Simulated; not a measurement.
Species: C$_{2}$H$_{2}$BBr$_{2}$, charge -1, multiplicity 1. It need not be the lowest isomer of its formula. Whether it binds its extra electron was not tested at this geometry. 
Geometry from a B3LYP-D3(BJ)/def2-TZVP optimisation:
```
C
C 1 1.3120
H 2 1.0951 1 123.04
H 2 1.0951 3 113.92 1 180.00
B 1 1.3989 3 154.32 2 -180.00
Br 5 2.0116 1 122.97 3 -90.00
Br 5 2.0116 1 122.97 3 90.00
```
Charge -1, spin multiplicity 1.

Total electronic energies in hartree. Cores are frozen in the correlated levels unless marked. Spin-orbit coupling is left out. Frozen are the shells of the preceding noble gas and the d and f shells that filled before the atom's block. No relativistic terms. CBS marks a two-point X^-3 extrapolation of the correlation energy; Hartree-Fock from the larger set.

```csv
level,program,energy (Eh)
RI-HF/aug-cc-pVQZ,unnamed code,-5246.61165
RI-HF/cc-pVQZ,unnamed code,-5246.61078
SVWN5/def2-TZVPD,unnamed code,___
PBE0-D4/def2-TZVP,unnamed code + dftd4,-5249.97418
BHLYP-D3(BJ)/def2-TZVPD,unnamed code + dftd3,-5250.62520
r2SCANh-D4/def2-TZVPD,unnamed code + dftd4,-5250.60011
HSE06-D4/def2-TZVPD,unnamed code + dftd4,___
CAM-B3LYP-D3(BJ)/def2-TZVPD,unnamed code + dftd3,-5250.89112
B2GP-PLYP-D3(BJ)/def2-TZVPD,unnamed code + dftd3,-5249.45565
MP2/aug-cc-pVQZ,unnamed code,-5247.43266
MP2/cc-pVQZ,unnamed code,-5247.42334
CCSD/6-31G*,unnamed code,-5246.45522
CCSD/cc-pVQZ,unnamed code,-5247.45567
CCSD(T)/6-31G*,unnamed code,-5246.47832
"CCSD(T)/CBS(aug-cc-pVTZ,aug-cc-pVQZ)",unnamed code,-5247.5465
```

### Question
Fill in the missing entries.

### Answer

- SVWN5/def2-TZVPD, energy (Eh): -5242.62241
- HSE06-D4/def2-TZVPD, energy (Eh): -5249.97960
